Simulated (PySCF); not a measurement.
## Solvent effects on NMR parameters

Molfile (atoms numbered from 1):
```
C5H11Al
     RDKit          3D

 17 17  0  0  0  0  0  0  0  0999 V2000
    2.6890    0.0192    1.1242 C   0  0  0  0  0  0  0  0  0  0  0  0
    0.8793   -0.0068    0.3776 Al  0  0  0  0  0  3  0  0  0  0  0  0
    0.1474   -0.7834   -1.2807 C   0  0  0  0  0  0  0  0  0  0  0  0
   -1.2262   -0.0892   -1.3426 C   0  0  0  0  0  0  0  0  0  0  0  0
   -1.8242    0.0777    0.0647 C   0  0  0  0  0  0  0  0  0  0  0  0
   -0.8223    0.7612    1.0149 C   0  0  0  0  0  0  0  0  0  0  0  0
    2.6937    0.1727    2.2154 H   0  0  0  0  0  0  0  0  0  0  0  0
    3.2481   -0.9049    0.9039 H   0  0  0  0  0  0  0  0  0  0  0  0
    3.2689    0.8498    0.6829 H   0  0  0  0  0  0  0  0  0  0  0  0
    0.7228   -0.6794   -2.2142 H   0  0  0  0  0  0  0  0  0  0  0  0
    0.0112   -1.8733   -1.1315 H   0  0  0  0  0  0  0  0  0  0  0  0
   -1.1056    0.9161   -1.7887 H   0  0  0  0  0  0  0  0  0  0  0  0
   -1.9368   -0.6241   -1.9969 H   0  0  0  0  0  0  0  0  0  0  0  0
   -2.7849    0.6190    0.0066 H   0  0  0  0  0  0  0  0  0  0  0  0
   -2.0694   -0.9271    0.4572 H   0  0  0  0  0  0  0  0  0  0  0  0
   -0.8183    1.8549    0.8374 H   0  0  0  0  0  0  0  0  0  0  0  0
   -1.0848    0.6331    2.0771 H   0  0  0  0  0  0  0  0  0  0  0  0
  1  2  1  0
  2  3  1  0
  3  4  1  0
  4  5  1  0
  5  6  1  0
  6  2  1  0
  1  7  1  0
  1  8  1  0
  1  9  1  0
  3 10  1  0
  3 11  1  0
  4 12  1  0
  4 13  1  0
  5 14  1  0
  5 15  1  0
  6 16  1  0
  6 17  1  0
M  END
```

GIAO PBE0/pcSseg-1 in PySCF 2.14 on one PBE0-D3(BJ)/def2-SVP conformer, non-relativistic, equivalent nuclei averaged. Solvents enter as an IEF-PCM continuum (methanol with ε = 32.6, water with ε = 78.4) around the gas-phase geometry. Shifts are referred to TMS, AlH4- computed in the same medium.

Gas phase, δ in ppm: C4/C5 30.2, C3/C6 10.9, C1 -9.1, Al2 259.9, H12/H13/H14/H15 1.58, H10/H11/H16/H17 0.11, H7/H8/H9 -0.08. Dipole moment 0.70 D.

(1) How does each δ change in the continuum?

(2) Which nuclei move most (in ppm), and what does the model miss?

Results:

(1) 
```tsv
atoms	environment	Δδ, methanol	Δδ, water
C4/C5	sp3 CH2 in a ring	+0.3	+0.3
C3/C6	sp3 CH2 bonded to Al	-1.1	-1.1
C1	methyl carbon bonded to Al	-0.9	-0.9
Al2	aluminium bonded to 3 C, in a 5-membered ring	-27.7	-28.5
H12/H13/H14/H15	hydrogen on an sp3 CH2 in a ring	-0.05	-0.05
H10/H11/H16/H17	hydrogen on an sp3 CH2 bonded to Al	-0.12	-0.13
H7/H8/H9	hydrogen on a methyl carbon bonded to Al	-0.10	-0.11
```

Changes are relative to the gas phase. The dipole moment becomes 0.97 D in methanol, 0.97 D in water.

(2) Al2 (aluminium bonded to 3 C, in a 5-membered ring, -28.5 ppm) in water. A continuum only polarises the solute; specific hydrogen bonds, the anisotropy of aromatic solvents and changes of geometry or conformer are outside it.

Time and hardware: 3 timed runs behind this (PBE0/pcSseg-1 NMR shielding; inputs of 17 atoms) needed 59 to 63 s of wall time each, on one thread of Intel Xeon at 2.5 GHz. The hosts were shared with other jobs, which can slow a run.
